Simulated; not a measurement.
Results at the PBE0-D4/def2-TZVP geometry: HOMO–LUMO gap (ωB97M-V/def2-TZVPP) 12.83 eV; HOMO energy (PBE/def2-TZVPP) -8.30 eV; size of the dipole moment (B3LYP/def2-TZVPP) 3.43 D.

Problem. Which molecule gave them?
A. `C[O][Sn]([CH3])([F])[Si](C)(C)C`
B. `[F][SnH2][F]`
C. `C[O][SnH]([CH3])[OH]`
D. `CC[O][Sn]([CH3])([Cl])[Cl]`

Solution. B. The others give `CC[O][Sn]([CH3])([Cl])[Cl]`: 11.02, -6.56, 2.18; `C[O][SnH]([CH3])[OH]`: 11.42, -5.95, 1.89; `C[O][Sn]([CH3])([F])[Si](C)(C)C`: 10.48, -5.74, 4.27.

B3LYP here is the variant with VWN-RPA as its local correlation; programs differ in this.

Wall times of runs on species here: PBE0-D4/def2-TZVP relaxation (4 runs), 7.5 s to 2.5 min each. They ran on 2 to 6 threads of AMD EPYC 7R13 (where recorded), plus one NVIDIA H100 GPU for 3 of the runs. Some shared hosts and GPUs; development build.
